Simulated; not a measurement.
Reactions of CH8AlFSi2 (`[CH3][AlH][SiH](F)[SiH3]`).

Computed with an electronic-structure code on PBE0-D4/def2-TZVP structures; ΔE is electronic, products minus reactants. CBS: MP2 limit from def2 TZ/QZ plus the TZ coupled-cluster correction, frozen cores. This one scheme is used for every species. For Br, Ga outer-core shells are correlated without core-valence functions, which leaves a few kJ/mol of doubt a bond. Scalar relativity is left out up to krypton. Each species was taken in one conformer, which may not be the lowest.

Order these by ΔE at CCSD(T)/CBS, lowest first. (Best estimate.)
A. `[CH3][AlH][SiH](F)[SiH3]` + `C[SiH2][S][GaH2]` → `[CH3][AlH][S][GaH2]` + `C[SiH2][SiH](F)[SiH3]`
B. `[CH3][AlH][SiH](F)[SiH3]` + `CBN` → `CBN[SiH3]` + `[CH3][AlH][SiH2]F`
C. `[CH3][AlH][SiH](F)[SiH3]` → `[CH3][AlH][SiH3]` + `F[SiH]`
D. `[CH3][AlH][SiH](F)[SiH3]` + HBr → `[CH3][AlH][Br]` + `F[SiH2][SiH3]`
E. `[CH3][AlH][SiH](F)[SiH3]` + `C=CC=S` → `C=CC([SiH3])=S` + `[CH3][AlH][SiH2]F`
F. `[CH3][AlH][SiH](F)[SiH3]` → `C[SiH2][Al]([F])[SiH3]`
G. `[CH3][AlH][SiH](F)[SiH3]` + `C[SiH2]N` → `[CH3][AlH][NH][SiH2]C` + `F[SiH2][SiH3]`
H. `[CH3][AlH][SiH](F)[SiH3]` + PH₃ → `F[SiH]([SiH3])P` + `[CH3][AlH2]`

D (-1.81 eV), G (-1.16 eV), F (-0.77 eV), A (-0.59 eV), B (-0.37 eV), H (-0.22 eV), E (+0.20 eV), C (+1.99 eV).

Largest T1 diagnostic: 0.017, for `C=CC([SiH3])=S`.

Wall-clock times of runs on species here: PBE0-D4/def2-TZVP vibrational analysis (17 runs), 3.5 s to 3 min each. They ran on 2 to 4 threads of various AMD EPYC, Arm Neoverse and Intel Xeon processors (where recorded), plus one NVIDIA H100 GPU for one of the runs. Some shared hosts and GPUs; development build.
